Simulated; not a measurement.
Trial structure: CF2, multiplicity 1.

```xyz
3

F     -1.1368    -0.2602    -0.0290
C      0.0110     0.5167    -0.0089
F      1.1258    -0.2565     0.0379
```
Charge 0, spin multiplicity 1.

Question: Describe the outcome of relaxing it with r2SCANh/def2-TZVP, unrestricted.

Answer: After 6 energy evaluations the energy has fallen by 8.08 kcal/mol and the intended bonds are there. The end point (C2v): minimum.

Final geometry:
Bond lengths (Å): F1–C2 1.300, C2–F3 1.300; angles (°): F1–C2–F3 104.5.

No other multiplicity that converged ends lower. At the end point <S²> = 0.00. Bonds are judged by distance (1.2 times the sum of covalent radii, 1.32 for bridging hydrogen, 1.5 where pieces are held stiffly; atoms across a flat four-ring of two O, N, S or halogen bridges, and doubly bridged s-block atoms, are not joined).
